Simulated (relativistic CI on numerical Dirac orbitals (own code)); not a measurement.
# Inner-shell lines of Rn66+

Computed by Dirac-Coulomb-Breit CI, separate exchange-only KLI orbitals for each configuration, QED by a radiative potential, valence Slater integrals scaled by 0.85 (own radial code, finite nucleus).

CI space (outside the closed core 2s2 2p6 3s2 3p6): 1s2.3d2, 1s.3d2.4p. Levels of other configurations are missing.

The table holds the strongest lines. The upper levels have an inner-shell vacancy. Auger decay, open to those above the ionisation limit, is not computed, and radiative decays to configurations outside the model are missing too. Absolute energies can be off by a few tenths of a per cent, and at this charge the scaling can make term splittings too narrow, so close lines can change order. LS names give the leading component, which can be well under half, for lower levels too. Brackets number the levels in order of energy.

| E (eV) | Upper | Lower | A (s⁻¹) | gA (s⁻¹) |
| --- | --- | --- | --- | --- |
| 99044.6 | 1s.3d2.4p 3G°_5 [20] | 1s2.3d2 1G_4 [5] | 1.47e+15 | 1.62e+16 |
| 99045.7 | 1s.3d2.4p 5G°_4 [16] | 1s2.3d2 3F_3 [3] | 1.47e+15 | 1.33e+16 |
| 99049.6 | 1s.3d2.4p 3F°_4 [24] | 1s2.3d2 1G_4 [5] | 1.37e+15 | 1.23e+16 |
| 99056.0 | 1s.3d2.4p 3G°_5 [42] | 1s2.3d2 3F_4 [7] | 1.48e+15 | 1.63e+16 |
| 99056.9 | 1s.3d2.4p 5D°_4 [43] | 1s2.3d2 3F_4 [7] | 1.32e+15 | 1.18e+16 |
| 99325.4 | 1s.3d2.4p 3F°_2 [38] | 1s2.3d2 3F_2 [1] | 2.30e+15 | 1.15e+16 |
| 99326.9 | 1s.3d2.4p 3G°_3 [39] | 1s2.3d2 3F_2 [1] | 2.81e+15 | 1.97e+16 |
| 99330.5 | 1s.3d2.4p 3D°_3 [68] | 1s2.3d2 3P_2 [4] | 2.45e+15 | 1.72e+16 |
| 99331.4 | 1s.3d2.4p 3D°_2 [75] | 1s2.3d2 3P_1 [6] | 2.86e+15 | 1.43e+16 |
| 99331.6 | 1s.3d2.4p 3D°_2 [57] | 1s2.3d2 3F_3 [3] | 2.50e+15 | 1.25e+16 |
| 99331.7 | 1s.3d2.4p 3G°_4 [58] | 1s2.3d2 3F_3 [3] | 2.30e+15 | 2.07e+16 |
| 99332.0 | 1s.3d2.4p 1G°_4 [74] | 1s2.3d2 1G_4 [5] | 2.26e+15 | 2.04e+16 |
| 99332.0 | 1s.3d2.4p 3F°_3 [59] | 1s2.3d2 3F_3 [3] | 2.59e+15 | 1.81e+16 |
| 99334.5 | 1s.3d2.4p 1F°_3 [77] | 1s2.3d2 1G_4 [5] | 2.72e+15 | 1.90e+16 |
| 99334.7 | 1s.3d2.4p 1H°_5 [78] | 1s2.3d2 1G_4 [5] | 2.85e+15 | 3.13e+16 |
| 99338.8 | 1s.3d2.4p 3F°_4 [86] | 1s2.3d2 3F_4 [7] | 3.16e+15 | 2.85e+16 |
| 99339.3 | 1s.3d2.4p 3D°_3 [95] | 1s2.3d2 1D_2 [8] | 3.06e+15 | 2.14e+16 |
| 99339.6 | 1s.3d2.4p 3G°_5 [87] | 1s2.3d2 3F_4 [7] | 3.00e+15 | 3.30e+16 |
| 99341.0 | 1s.3d2.4p 3D°_3 [89] | 1s2.3d2 3F_4 [7] | 2.03e+15 | 1.42e+16 |
| 99342.2 | 1s.3d2.4p 1D°_2 [97] | 1s2.3d2 1D_2 [8] | 2.78e+15 | 1.39e+16 |

Timing: the run behind this took 0.2 s of wall time on one thread (processor not recorded).
